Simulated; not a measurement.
An input meant for Zn₃H₁₂S₃, a cluster cut from zinc blende ZnS (hydrogen-capped) (charge 0, singlet; atoms displaced at random, 0.08 Å in each coordinate).

```yaml
crystal:
  periodic: [false, false, false]
  atoms:
    - {symbol: S, position_ang: [-1.876861, 0.915940, 1.062870]}
    - {symbol: S, position_ang: [0.838222, 0.849757, -1.673659]}
    - {symbol: S, position_ang: [0.720252, -1.827376, 0.831243]}
    - {symbol: Zn, position_ang: [-1.271006, -1.181110, 2.486091]}
    - {symbol: Zn, position_ang: [2.728782, -1.377999, -1.368762]}
    - {symbol: Zn, position_ang: [-1.295220, 2.618992, -1.348245]}
    - {symbol: H, position_ang: [-2.260262, -2.251735, 1.905618]}
    - {symbol: H, position_ang: [-0.517919, -0.485247, 3.746207]}
    - {symbol: H, position_ang: [2.014895, -2.395345, -2.310230]}
    - {symbol: H, position_ang: [3.757991, -0.615878, -0.549776]}
    - {symbol: H, position_ang: [-2.519310, 1.841057, -2.195730]}
    - {symbol: H, position_ang: [-0.559803, 3.614656, -0.387714]}
    - {symbol: H, position_ang: [-3.006232, 0.737462, 0.661932]}
    - {symbol: H, position_ang: [-1.998375, 1.736170, 1.923599]}
    - {symbol: H, position_ang: [0.730081, 0.721548, -3.039455]}
    - {symbol: H, position_ang: [1.888640, 1.915864, -2.026916]}
    - {symbol: H, position_ang: [0.721135, -3.224175, 0.865127]}
    - {symbol: H, position_ang: [1.819573, -1.978317, 1.942210]}
basis:
  gaussian: {orbitals: "6-31G*"}
magnetization: {spin_polarized: true, initial_magnetization: 8}
hamiltonian: {xc: {name: wB97}}
scf: {omitted_lower_state_checks: [starts]}
```

```sh
$ dft run in.yaml --threads 4 --pin off --events-out ev --progress --plain --max-ram 4787MiB
```

It prints (some lines left out):

```
Functional definition: wB97
2352 factors; their error is unknown
566 factors; integrals over basis functions are off by at most 2.1e-4 eV
mean field evaluation 1: about -177905.7559 eV, gradient 3.7e1 eV
mean field evaluation 2: about -177895.0397 eV, gradient 5.7e1 eV
mean field evaluation 4: about -177914.5189 eV, gradient 5.9e0 eV
mean field evaluation 8: about -177915.5691 eV, gradient 7.5e-1 eV
mean field evaluation 16: about -177915.8460 eV, gradient 3.0e-1 eV
mean field evaluation 32: about -177915.8216 eV, gradient 6.9e-3 eV
mean field -177915.82161185 eV, -6538.2858485603 hartree, gradient 1.8e-5 eV, S^2 20.081269; 0 other end points of the search recorded, 0 dependent functions left out
reference -177915.82160366 eV, -6538.2858482591 hartree; 79, 71 occupied and 110, 118 virtual orbitals, 2352 factors
Total energy: -177915.82160366 eV, -6538.2858482591 hartree
Checks for a lower state left out: starts
```

Task: Something in this input is off. What?

Result: The spin is set far too high (8 unpaired electrons typed, 0 in the singlet as meant). The calculation finished and met its thresholds. The result belongs to that input, not to the species as meant.

The calculation behind this (18 atoms in its input) needed 75 s of wall time on 4 threads of Arm Neoverse V2. The host was shared with other jobs. The program was a development build.
